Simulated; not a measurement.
The structure below was handed to an optimiser as a first guess. [SiH5]−, start shape: square pyramidal.

```xyz
6

Si     0.0000     0.0000    -0.0408
H      0.0000     0.0000     1.4134
H      1.4224     0.0000    -0.3431
H      0.0000     1.4224    -0.3431
H     -1.4224     0.0000    -0.3431
H      0.0000    -1.4224    -0.3431
```
Charge -1, spin multiplicity 1.

Problem. Describe the outcome of relaxing it with frozen-core CCSD(T)/def2-TZVPD, restricted.

Solution. After 6 energy evaluations the energy has fallen by 0.51 eV and the intended bonds are there, in a shape that is square pyramidal. The end point (C4v): first-order saddle, 403i cm⁻¹. The lowest imaginary mode moves mainly H4, H3, H6, H5. The symmetry of the start probably held the run here.
Followed downhill from there, the structure relaxes by a further 0.104 eV and now the bonds are those of the previous point, in a shape that is trigonal bipyramidal (now against before: H–Si 1.53/1.62 against 1.51/1.58 Å; sorted bond angles differing by up to 37°). The end point (D3h): minimum.

Final geometry:
```xyz
6

Si     0.0000     0.0000     0.0001
H      0.0000     0.0000     1.5287
H      1.3237     0.0000    -0.7643
H      0.0000     1.6176     0.0001
H     -1.3237     0.0000    -0.7643
H      0.0000    -1.6176     0.0000
```

Bonds are judged by distance (1.2 times the sum of covalent radii, 1.32 for bridging hydrogen, 1.5 where pieces are held stiffly; atoms across a flat four-ring of two O, N, S or halogen bridges, and doubly bridged s-block atoms, are not joined).
